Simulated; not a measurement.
Reactions of `N#COBO`.

Computed with an electronic-structure code on PBE0-D4/def2-TZVP structures; ΔE is electronic, products minus reactants. CCSD(T)/CBS is the MP2 limit (def2-TZVPP, def2-QZVPP) plus CCSD(T) − MP2 in def2-TZVPP, frozen cores. This one scheme is used for every species. For Ge outer-core shells are correlated without core-valence functions, which leaves a few kJ/mol of doubt a bond. Scalar relativity is left out up to krypton. Each species was taken in one conformer, which may not be the lowest.

**Question.** Order these by ΔE at CCSD(T)/CBS, lowest first. (An estimate is asked.)
A. `N#COBO` + `O[SiH2]F` → `OB[SiH](O)F` + `N#CO`
B. `N#COBO` + `[SiH3]S` → `OBS[SiH3]` + `N#CO`
C. `N#COBO` → `OB1N=CO1`
D. `N#COBO` + `[CH3][GeH]([F])[F]` → `[CH3][Ge]([F])([F])[C]#N` + `OBO`
E. `N#COBO` → `O=C1NB1O`
F. `N#COBO` + NH₃ → `NBO` + `N#CO`
G. `N#COBO` + `CCO` → `CCOBO` + `N#CO`
H. `N#COBO` + H₂ → `BOC#N` + H₂O

**Answer.** D (-1.20 eV), G (-0.16 eV), C (-0.03 eV), F (+0.13 eV), B (+0.60 eV), E (+0.77 eV), H (+1.27 eV), A (+1.64 eV).

Largest T1 diagnostic: 0.016, for `O=C1NB1O`.

Wall times of runs on species here (2 to 12 atoms): PBE0-D4/def2-TZVPP single point (18 runs), 0.05 to 4.9 s each; PBE0-D4/def2-TZVP vibrational analysis (16 runs), 0.15 s to 3.1 min each. They ran on 2 to 4 threads of various AMD EPYC, Arm Neoverse and Intel Xeon processors (where recorded). Some hosts were shared, and the program was a development build.
